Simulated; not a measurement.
The numbers below are computed, except where a source is named.
Ds, configuration [Rn] 5f14 6d9 7s1 (a chosen configuration; the ground configuration is not known).

Code: a radial shooting solver on a logarithmic mesh with Libxc functionals. Model: scalar-relativistic Kohn-Sham, BLYP, spin-polarised, spherical densities, finite nucleus; open shells are filled with parallel spins first (spin-orbit coupling, left out, can overturn this in heavy ions); Fermi nuclear charge, rms radius 6.05 fm (estimated from 0.836 A^(1/3) + 0.57 fm).

Energy parts (eV):
part                       energy
total                 -1215693.59
kinetic                1583947.09
electron-nucleus      -3217665.94
Hartree                 436006.30
exchange-correlation    -17981.03

Orbitals (lengths in bohr, moments of r in powers of bohr; r(90%) holds 90 % of the orbital's charge):
| orbital | occ. | eigenvalue (eV) | <r^4> | <r> | r(90%) | <r^2> |
|---|---|---|---|---|---|---|
| 1s up | 1 | -182931.1 | 6.989e-08 | 0.01016 | 0.0193 | 0.0001500 |
| 1s down | 1 | -182931.1 | 6.989e-08 | 0.01016 | 0.0193 | 0.0001500 |
| 2s up | 1 | -36900.95 | 8.616e-06 | 0.04262 | 0.0674 | 0.002185 |
| 2s down | 1 | -36900.91 | 8.616e-06 | 0.04262 | 0.0674 | 0.002185 |
| 2p up | 3 | -28090.91 | 0.00001009 | 0.04255 | 0.0700 | 0.002232 |
| 2p down | 3 | -28090.87 | 0.00001009 | 0.04255 | 0.0700 | 0.002232 |
| 3s up | 1 | -9832.608 | 0.0003059 | 0.1111 | 0.164 | 0.01418 |
| 3s down | 1 | -9832.589 | 0.0003059 | 0.1111 | 0.164 | 0.01418 |
| 3p up | 3 | -7475.513 | 0.0004419 | 0.1201 | 0.180 | 0.01679 |
| 3p down | 3 | -7475.494 | 0.0004419 | 0.1201 | 0.180 | 0.01679 |
| 3d up | 5 | -5986.241 | 0.0003549 | 0.1107 | 0.171 | 0.01431 |
| 3d down | 5 | -5986.213 | 0.0003549 | 0.1107 | 0.171 | 0.01431 |
| 4s up | 1 | -2772.003 | 0.005735 | 0.2371 | 0.339 | 0.06346 |
| 4s down | 1 | -2771.968 | 0.005735 | 0.2371 | 0.339 | 0.06346 |
| 4p up | 3 | -2008.703 | 0.009136 | 0.2647 | 0.381 | 0.07955 |
| 4p down | 3 | -2008.670 | 0.009135 | 0.2647 | 0.381 | 0.07954 |
| 4d up | 5 | -1441.793 | 0.01112 | 0.2733 | 0.402 | 0.08580 |
| 4d down | 5 | -1441.755 | 0.01112 | 0.2733 | 0.402 | 0.08580 |
| 4f up | 7 | -907.2750 | 0.01026 | 0.2601 | 0.396 | 0.07803 |
| 4f down | 7 | -907.2382 | 0.01026 | 0.2601 | 0.396 | 0.07803 |
| 5s up | 1 | -699.5357 | 0.08443 | 0.4698 | 0.660 | 0.2468 |
| 5s down | 1 | -699.4615 | 0.08443 | 0.4698 | 0.660 | 0.2468 |
| 5p up | 3 | -446.9834 | 0.1527 | 0.5418 | 0.767 | 0.3293 |
| 5p down | 3 | -446.9137 | 0.1526 | 0.5418 | 0.767 | 0.3293 |
| 5d up | 5 | -242.6666 | 0.2673 | 0.6137 | 0.885 | 0.4265 |
| 5d down | 5 | -242.5906 | 0.2671 | 0.6136 | 0.884 | 0.4264 |
| 5f up | 7 | -55.5257 | 0.7563 | 0.7524 | 1.14 | 0.6620 |
| 5f down | 7 | -55.3917 | 0.7500 | 0.7516 | 1.14 | 0.6601 |
| 6s up | 1 | -118.0579 | 1.584 | 0.9751 | 1.37 | 1.060 |
| 6s down | 1 | -117.8051 | 1.575 | 0.9741 | 1.37 | 1.057 |
| 6p up | 3 | -52.7725 | 4.264 | 1.231 | 1.76 | 1.700 |
| 6p down | 3 | -52.2882 | 4.211 | 1.227 | 1.76 | 1.691 |
| 6d up | 5 | -5.9399 | 39.93 | 1.946 | 3.03 | 4.507 |
| 6d down | 4 | -5.1364 | 42.98 | 1.956 | 3.07 | 4.587 |
| 7s up | 1 | -8.2613 | 102.0 | 2.646 | 3.91 | 7.967 |
| 7s down | 0 | -7.4346 | 112.9 | 2.693 | 4.01 | 8.294 |

The highest occupied level is 6d down at -5.136 eV. The configuration is held as typed, so some empty levels lie below it. The density falls to 0.001 e/bohr^3 at r = 4.45 bohr.

Time and hardware: the run behind this took 0.49 s (wall time) on one thread (processor not recorded).
